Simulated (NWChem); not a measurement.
InH3OF2; SMILES of its parts O.[InH]([F])[F]

```xyz
7

In    -0.4485    -0.1689     0.0000
H     -1.7340    -1.2846     0.0000
F      0.2924     0.8434     1.5709
F      0.2924     0.8434    -1.5709
O      1.8311    -0.6851     0.0000
H      1.9003    -0.0696     0.7751
H      1.9003    -0.0696    -0.7751
```
Atoms are numbered in this order, from 1.

Program: NWChem. The geometry was optimised at PBE-D3(BJ)/def2-SVP. def2 effective core potentials on In; no spin-orbit coupling. Level B3LYP/def2-SVP: energy and gradient on several grids; changes count from the extra-fine grid, which is no exact limit either.

Which is the coarsest grid (coarse; xcoarse; medium; xfine; fine) from which on the energy stays within 50 μHa and each gradient component within 100 μHa/bohr of xfine?

fine.
| grid | size of the energy change (μHa) | largest change of a gradient component (μHa/bohr) | time, medium = 1 (rough) |
|---|---|---|---|
| xcoarse | 5000 | 10000 | about 1 |
| coarse | 200 | 500 | about 1 |
| medium | < 10 | 200 | about 1 |
| fine | < 10 | < 30 | about 1 |
| xfine | < 10 | < 30 | 2 |
